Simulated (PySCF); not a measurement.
O3S, charge -1, doublet, at a GFN2-xTB geometry (a state made from the parent by changing its charge; the spin is typed, not shown lowest); HF/6-31G, IEF-PCM(water) (PySCF).

This input is right and runs as meant.

The PySCF input:
```python
from pyscf import gto, scf, solvent

mol = gto.M(
    atom='''
O    -0.660716   -1.270689   -0.192463
S    -0.008691   -0.001212    0.243523
O    -0.761515    1.214327   -0.183694
O     1.439614    0.058786   -0.110888
''',
    basis='6-31g',
    charge=-1,
    spin=1,
    verbose=4,
)

mf = scf.UHF(mol)
mf = mf.PCM()
mf.with_solvent.method = 'IEF-PCM'
mf.with_solvent.eps = 78.3553
mf.kernel()
```

It converges to -621.84148 Eh.

Edit:
```diff
 mf = mf.PCM()
-mf.with_solvent.method = 'IEF-PCM'
+mf.with_solvent.method = 'IEFPCM-SMD'
 mf.with_solvent.eps = 78.3553
```

Question: What happens when this is run?

Answer: The model's name is misspelt. The program stops before any SCF cycle: `RuntimeError: Unknown implicit solvent model: IEFPCM-SMD`.

Edit:
```diff
 mf.with_solvent.method = 'IEF-PCM'
-mf.with_solvent.eps = 78.3553
+mf.with_solvent.eps = 'water'
 mf.kernel()
```

Question: What happens when this is run?

Answer: Eps was given the solvent's name. The program stops before any SCF cycle: `TypeError: unsupported operand type(s) for -: 'str' and 'float'`.
